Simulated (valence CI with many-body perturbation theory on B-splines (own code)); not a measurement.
**Which ion has this spectrum?**

A relativistic CI+MBPT calculation for an atom or ion with 23 electrons gives these levels (× 10³ cm⁻¹):

```json
{"J": "5/2", "Parity": "even", "E": "0.00", "g": "1.20"}
{"J": "5/2", "Parity": "even", "E": "2450.5", "g": "1.29"}
{"J": "11/2", "Parity": "even", "E": "2565.3", "g": "1.07"}
{"J": "7/2", "Parity": "even", "E": "2571.1", "g": "1.15"}
{"J": "3/2", "Parity": "even", "E": "2610.6", "g": "1.08"}
{"J": "9/2", "Parity": "even", "E": "2653.5", "g": "1.11"}
{"J": "5/2", "Parity": "even", "E": "2714.6", "g": "1.11"}
{"J": "7/2", "Parity": "even", "E": "2761.2", "g": "1.04"}
{"J": "1/2", "Parity": "even", "E": "2796.1", "g": "1.66"}
{"J": "3/2", "Parity": "even", "E": "3019.8", "g": "0.80"}
```

The energies are calculated, and their last digits are not significant.

**Question.** Which is it?
A. No79+
B. Md78+
C. Db82+
D. Rf81+

**Answer.** A. No79+, ground level (3d3/2^4 3d5/2) J=5/2.

Time and hardware: the calculation behind this took 64 s on one thread of Arm Neoverse V2. The host was shared, so the time is rough.
